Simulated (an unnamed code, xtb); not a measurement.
One start, two levels: F3H5Si3 (intended: SMILES F[SiH2][SiH](F)[SiH2]F), torsions set: F1-Si2-Si3-Si5 = 60 deg, Si2-Si3-Si5-F6 = -60 deg.

```xyz
11

F     -0.1884    -1.1156     2.3650
Si    -1.1815    -0.1372     1.4166
Si     0.0606     0.9476    -0.0876
F     -0.9325     1.9221    -1.0401
Si     1.1045    -0.5422    -1.3811
F      2.0923    -1.5183    -0.4247
H     -1.8728     0.8393     2.2713
H     -2.1730    -0.9696     0.7196
H      1.0544     1.7820     0.6038
H      0.1086    -1.3753    -2.0709
H      1.9277     0.1670    -2.3717
```
Charge 0, spin multiplicity 1.

With GFN2-xTB in xtb the first stationary point (minimum) lies 14.9 kcal/mol below the start; the intended bonds are there; point group Cs.

Question: What does PBE0/def2-TZVP, restricted in the unnamed code give from the same start?

Answer: The same connectivity: the first stationary point (very flat minimum (lowest mode 12 cm⁻¹; its symmetry is not resolved)) lies 12.1 kcal/mol below the start; the intended bonds are there; point group Cs.
Bonds (Å): F1–Si2 1.605, Si2–Si3 2.360, Si2–H7 1.485, Si2–H8 1.485, Si3–F4 1.616, Si3–Si5 2.360, Si3–H9 1.489, Si5–F6 1.605, Si5–H10 1.485, Si5–H11 1.485; angles (°): F1–Si2–Si3 107.9, F1–Si2–H7 108.3, F1–Si2–H8 108.2, Si3–Si2–H7 111.6, Si3–Si2–H8 111.5, H7–Si2–H8 109.3, Si2–Si3–F4 107.3, Si2–Si3–Si5 114.4, Si2–Si3–H9 109.9, F4–Si3–Si5 107.3, F4–Si3–H9 107.9, Si5–Si3–H9 109.9, Si3–Si5–F6 107.9, Si3–Si5–H10 111.5 (the first ones only). PBE0: Another start of this set ends 0.67 kcal/mol lower at this level (same bonds; that end against this one: another conformation, F–Si–Si–F torsions 70/79° against 178°; C1). Bonds are judged by distance (1.2 times the sum of covalent radii, 1.32 for bridging hydrogen, 1.5 where pieces are held stiffly; atoms across a flat four-ring of two O, N, S or halogen bridges, and doubly bridged s-block atoms, are not joined).
